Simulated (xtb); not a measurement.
Input for xtb:
```
$ xtb mol.xyz --gfn 2 --chrg -1 --alpb acetonitrile --json

# file mol.xyz
9

C     -0.02689703     0.01898413     2.00101260
C     -0.00904766    -0.04049079     0.66114669
C      0.00789498    -0.42450959    -0.53346907
C      0.02444904     0.23607485    -1.86598431
H     -0.95631018     0.02398960     2.57125672
H      0.88696065     0.03044252     2.59575182
H     -0.01375398     1.34661131    -1.85047335
H      0.93433358    -0.04072948    -2.41968026
H     -0.82962597    -0.10066542    -2.47309051
```

Problem. Give the partial charges in atom order at the level GFN2-xTB with ALPB(acetonitrile) in xtb.

Solution. C1 -0.20, C2 -0.12, C3 -0.28, C4 -0.04, H5 -0.12, H6 -0.12, H7 -0.06, H8 -0.03, H9 -0.03

Problem. Predict the total energy from GFN2-xTB with ALPB(acetonitrile).

Solution. -11.2364 Eh

Problem. What HOMO-LUMO gap does GFN2-xTB with ALPB(acetonitrile) give?

Solution. 4.19 eV
